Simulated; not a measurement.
Values are calculated unless marked as measured or tabulated.
Si4+, configuration [Ne]. Code: a radial shooting solver on a logarithmic mesh with Libxc functionals. Model: Dirac Kohn-Sham, PBE, spin-unpolarised, spherical densities, finite nucleus; Fermi nuclear charge, rms radius 3.1224 fm.

Unscreened Slater integrals over Kohn-Sham orbitals (hartree). Large and small components are both included.

F0(2p3/2,2p3/2): 1.7285
F2(2p3/2,2p3/2): 0.79442
F0(2p3/2,2p1/2): 1.7320
G2(2p3/2,2p1/2): 0.79486
F0(2p3/2,2s1/2): 1.6553
G1(2p3/2,2s1/2): 0.98805
F0(2p3/2,1s1/2): 2.4341
G1(2p3/2,1s1/2): 0.32937
F0(2p1/2,2p1/2): 1.7356
F0(2p1/2,2s1/2): 1.6582
G1(2p1/2,2s1/2): 0.98810
F0(2p1/2,1s1/2): 2.4454
G1(2p1/2,1s1/2): 0.33183
F0(2s1/2,2s1/2): 1.6078
F0(2s1/2,1s1/2): 2.2746
G0(2s1/2,1s1/2): 0.18409
F0(1s1/2,1s1/2): 8.4612

Run time: the run behind this took 0.04 s of wall time on one thread (processor not recorded).
